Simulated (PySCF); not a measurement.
Rn (radon, neutral) across methods

[Rn], closed-shell 1S. Computed with PySCF 2.14 in aug-cc-pV5Z-PP with ECP60MDF (8s8p6d4f3g2h, 139 functions), with a scalar-relativistic core potential.

```tsv
method	E (hartree)	mean ε 5d (eV)	mean ε 6s (eV)	mean ε 6p (eV)	Σ⟨r²⟩ (bohr²)	⟨S²⟩
r2SCAN	-288.8210	-47.124	-22.372	-8.074	69.47	0.000
UHF	-287.54355	-56.803	-29.135	-11.631	69.96	0.000
BLYP	-288.6594	-45.845	-21.537	-7.571	70.30	0.000
LDA	-288.3692	-45.932	-22.015	-7.913	69.86	0.000
PBE0	-288.7081	-48.922	-23.848	-8.944	69.54	0.000
M06	-288.6861	-49.238	-23.318	-8.534	70.56	0.000
PBE	-288.7125	-45.973	-21.711	-7.742	69.89	0.000
```

Question: Estimate the same row for BP86.

Answer: E (hartree) = -288.8647; mean ε 5d (eV) = -46.079; mean ε 6s (eV) = -21.836; mean ε 6p (eV) = -7.857; Σ⟨r²⟩ (bohr²) = 69.76; ⟨S²⟩ = 0.000.

Energies and moments cover only the electrons outside the core potential. Spin-orbit coupling, which splits the p, d and f shells strongly at this Z, is absent.
